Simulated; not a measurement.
Ideal-gas functions of `C=N[SiH2]Cl` at 500 K and 1 bar, from a frequency run at PBE0-D4/def2-TZVP.

Molar mass 93.59 g/mol, point group Cs (symmetry number 1), electronic degeneracy 1, moments of inertia 58.906, 170.964, 223.82 u Å². Harmonic wavenumbers (cm⁻¹, unscaled): 135, 166, 359, 465, 527, 660, 738, 751, 876, 945, 1134, 1218, 1517, 1774, 2265, 2271, 3001, 3087.

Use S(trans) = R[1.5 ln M + 2.5 ln T − 1.1517]; rotational temperatures θ = 24.2544 K / I; S(rot) = R[ln(√π/σ · √(T³/θAθBθC)) + 1.5]; for each mode x = 1.438777 ν̃/T, S = R[x/(eˣ − 1) − ln(1 − e⁻ˣ)] and H = RT x/(eˣ − 1); 1 cm⁻¹ = 0.0119627 kJ/mol; R = 8.31446 J/(mol·K).

**Question.** By hand: the entropy, in J/(mol·K).

**Answer.** Translation 176.2. Rotation: θ = 0.4117, 0.1419, 0.1084 K, giving 115.8. Vibration, mode by mode: 16.23, 14.54, 8.40, 6.49, 5.61, 4.13, 3.46, 3.36, 2.53, 2.16, 1.40, 1.16, 0.57, 0.31, 0.09, 0.09, 0.01, 0.01, in all 70.5. Electronic 0.0. Sum 362.5 J/(mol·K).

**Question.** By hand: H − E and G − E in kJ/mol, counted from the electronic energy.

**Answer.** Zero-point energy ½ × 21889 × 0.0119627 = 130.9; thermal vibration 19.7; translation, rotation and pV give 4 RT = 16.6. H − E = 167.2 kJ/mol, and G − E = 167.2 − 500 × 362.5/1000 = -14.0 kJ/mol.

Vibration gives 19 % of the entropy, 16.2 J/(mol·K) of it from the mode under 150 cm⁻¹: soft modes count most, and the harmonic formula is weakest for them. The sum counts one conformer and one mirror image; others add a mixing term.

Wall-clock times of runs on this molecule (8 atoms): PBE0-D4/def2-TZVP relaxation, 37 s; PBE0-D4/def2-TZVP vibrational analysis, 2 min. They ran on 2 threads of Arm Neoverse V1. The hosts were shared, so the times are rough. The program was a development build.
